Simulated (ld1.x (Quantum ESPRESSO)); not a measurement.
**Zn (Z = 30) ultrasoft: all-electron and pseudo phase curves**

| Property | Result |
| --- | --- |
| Element | Zn |
| Generator | ld1.x (Quantum ESPRESSO) 7.5 |
| Type | ultrasoft |
| Functional | PBE |
| Relativity | scalar-relativistic |
| Frozen core | [Ne] 3s2 |
| Valence charge | 18 |
| Reference configuration | 3p6 3d10 4s2 4p0 |
| Partial waves | 4s (bound): rcut 1.80, rcutus 1.95 bohr; 4s channel at -0.1 Ry: rcut 1.80, rcutus 1.95 bohr; 3p (bound): rcut 1.00, rcutus 1.10 bohr; 4p (bound, empty): rcut 1.00, rcutus 1.10 bohr; 3d (bound): rcut 1.10, rcutus 1.40 bohr; 3d channel at -0.25 Ry: rcut 1.10, rcutus 1.40 bohr |
| Local potential | all-electron potential smoothed inside 1.20 bohr (lloc = -1) |
| Core correction | Bessel-smoothed model core, default radius (core density twice the valence density) |
| Augmentation charge | PSQ, radius 1.00 bohr |

The phase is arctan(r·u′/u) with u = r·R(r), unwrapped; energies in Ry, scanned from -8 to 5 Ry. A pole is an energy at which the radial function vanishes at the test radius. The pseudo phase is shifted by a multiple of π to meet the all-electron one at the reference energy, and phase errors are pseudo minus all-electron; the curves can meet again beyond the range given. Levels narrower than the energy grid can be missing from the lists of poles. Where the grid stepped over a known ghost or core level, its pole and its step of π were put in at the level’s energy.

```
channel  radius (bohr)  reference energy (Ry)  poles, all-electron  poles, pseudo  unbroken range about the reference energy with phases within 0.05 rad  phase error 1 Ry above the reference energy (rad)
      s           2.15                  -0.44                 2.50    -2.10, 2.50                                                             above -2.1                                             -0.000
      p           2.15                  -0.08          -6.10, 3.86    -6.10, 3.85                                                        the whole range                                             -0.000
      d           2.15                  -0.75                -0.58          -0.58                                                        the whole range                                             -0.000
```

Note: ghost state, extra bound levels that the all-electron valence spectrum of the same l lacks: s at -28.6 eV. A true bound ghost makes a file unfit for plane-wave use.

Phases in the p channel:

| E (Ry) | all-electron | pseudo |
| --- | --- | --- |
| -8.00 | 1.398 | 1.398 |
| -7.76 | 1.394 | 1.394 |
| -7.52 | 1.391 | 1.391 |
| -7.28 | 1.387 | 1.387 |
| -7.04 | 1.382 | 1.382 |
| -6.80 | 1.375 | 1.375 |
| -6.56 | 1.365 | 1.365 |
| -6.32 | 1.337 | 1.337 |
| -6.08 | -1.660 | -1.660 |
| -5.84 | -1.747 | -1.747 |
| -5.60 | -1.762 | -1.762 |
| -5.36 | -1.771 | -1.771 |
| -5.12 | -1.779 | -1.779 |
| -4.88 | -1.786 | -1.786 |
| -4.64 | -1.793 | -1.793 |
| -4.40 | -1.800 | -1.800 |
| -4.16 | -1.808 | -1.808 |
| -3.92 | -1.816 | -1.816 |
| -3.68 | -1.825 | -1.825 |
| -3.44 | -1.835 | -1.835 |
| -3.20 | -1.847 | -1.847 |
| -2.96 | -1.859 | -1.859 |
| -2.72 | -1.873 | -1.873 |
| -2.48 | -1.889 | -1.889 |
| -2.24 | -1.907 | -1.907 |
| -2.00 | -1.928 | -1.928 |
| -1.76 | -1.954 | -1.954 |
| -1.52 | -1.984 | -1.984 |
| -1.28 | -2.021 | -2.021 |
| -1.04 | -2.068 | -2.068 |
| -0.80 | -2.129 | -2.129 |
| -0.56 | -2.210 | -2.210 |
| -0.32 | -2.322 | -2.322 |
| -0.08 | -2.483 | -2.482 |
| 0.16 | -2.718 | -2.718 |
| 0.40 | -3.046 | -3.046 |
| 0.64 | -3.430 | -3.430 |
| 0.88 | -3.777 | -3.777 |
| 1.12 | -4.032 | -4.033 |
| 1.36 | -4.208 | -4.208 |
| 1.60 | -4.330 | -4.330 |
| 1.84 | -4.418 | -4.418 |
| 2.08 | -4.484 | -4.484 |
| 2.32 | -4.535 | -4.535 |
| 2.56 | -4.576 | -4.576 |
| 2.80 | -4.609 | -4.610 |
| 3.04 | -4.638 | -4.638 |
| 3.28 | -4.663 | -4.663 |
| 3.52 | -4.685 | -4.685 |
| 3.76 | -4.705 | -4.705 |
| 4.00 | -4.723 | -4.723 |
| 4.24 | -4.740 | -4.740 |
| 4.48 | -4.756 | -4.757 |
| 4.72 | -4.772 | -4.773 |
| 4.96 | -4.787 | -4.788 |

Cost: the run behind this needed 2.6 s on one thread (processor not recorded).
